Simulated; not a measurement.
Worked example: Si(CH3)2(OH)2 + C4H12Si → Si(CH3)(OH)2(SiH3) + C5H12

Gas-phase species: Si(CH3)2(OH)2, singlet; C4H12Si `CC(C)(C)[SiH3]`, singlet; Si(CH3)(OH)2(SiH3), singlet; C5H12 (neopentane) `CC(C)(C)C`, singlet. The partners trade CH3 for SiH3: Si–CH3 and C–SiH3 bonds give way to Si–SiH3 and C–CH3.

Shapes, held fixed at every level: PBE0-D4/def2-TZVP. Flexible molecules stand in one conformer, not always the lowest. Programs: an electronic-structure code. Electronic energies: no zero-point or thermal term.

At CCSD(T)/CBS estimate; 1 Eh = 2625.50 kJ/mol:

| species | energy (Eh) |
| --- | --- |
| Si(CH3)2(OH)2 | -520.488347 |
| C4H12Si | -448.518389 |
| Si(CH3)(OH)2(SiH3) | -771.483899 |
| C5H12 | -197.508770 |

**Question.** Work out ΔE of the reaction at this level.

**Answer.** 
1. Products less reactants: (-771.483899) + (-197.508770) − [(-520.488347) + (-448.518389)] = 0.014067 Eh = +36.9 kJ/mol.

Other levels give +31.6 (PBE0-D4/def2-TZVPP) to +43.9 kJ/mol (wB97M-V/def2-TZVPP). No measured value is set beside it here. The CBS estimate extrapolates MP2 from def2-TZVPP and def2-QZVPP and adds CCSD(T) − MP2 in the triple-zeta set, cores frozen.

Timing: 25 timed runs behind this (inputs of 13 to 17 atoms) took 2.8 s to 4.3 min of wall time each (median 13 s), on 2 to 4 threads of various AMD EPYC, Arm Neoverse and Intel Xeon processors, plus one NVIDIA H100 GPU for 12 of the runs. The hosts and some GPUs were shared, so the times are rough. The program was a development build.
